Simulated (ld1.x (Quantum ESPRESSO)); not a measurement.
**Building the PAW potential for Sn (BP86, scalar-relativistic).**

ld1.x (Quantum ESPRESSO) 7.5 input, shortened:

```
&input
   title='Sn', zed=50., rel=1, dft='BP', iswitch=3,
   config='[Kr] 4d10 5s2 5p2'
 /
 &inputp
   pseudotype=3, lpaw=.true., tm=.true., lloc=-2, rcloc=1.70,
   nlcc=.true., new_core_ps=.true., rcore=0.75,
   which_augfun='BESSEL', rmatch_augfun=1.35
 /
6
5S  1  0   2.00   0.00  1.45  1.75  0.0
5S  1  0   0.00  -0.40  1.45  1.75  0.0
5P  2  1   2.00   0.00  2.00  2.10  0.0
5P  2  1   0.00   1.95  2.00  2.10  0.0
4D  3  2  10.00   0.00  1.35  1.55  0.0
4D  3  2   0.00   0.05  1.35  1.55  0.0
 &test
   configts(1)='4d10 5s2 5p2'
 /
```

All-electron outer shells of the reference configuration (BP86, scalar-relativistic, ld1.x):

```csv
shell,level (eV),outermost node (bohr),outermost maximum (bohr)
4s,-134.02,0.40,0.74
4p,-89.78,0.41,0.79
4d,-25.92,0.39,0.88
5s,-10.71,0.98,2.01
5p,-3.84,1.09,2.55
```

(1) Is a potential produced?

Answers

(1) No. ld1.x (Quantum ESPRESSO) 7.5 stopped with "new_paw_hamiltonian: negative rho": the pseudo-density turned negative during the self-consistent test, most likely because a state had been found with a wrong node count and its wave set to zero before. Before that it printed "Warning: n=1, l=0 expected 0 nodes, found 1".

Run time: the calculation behind this lasted 0.57 s of wall time on one thread (processor not recorded).
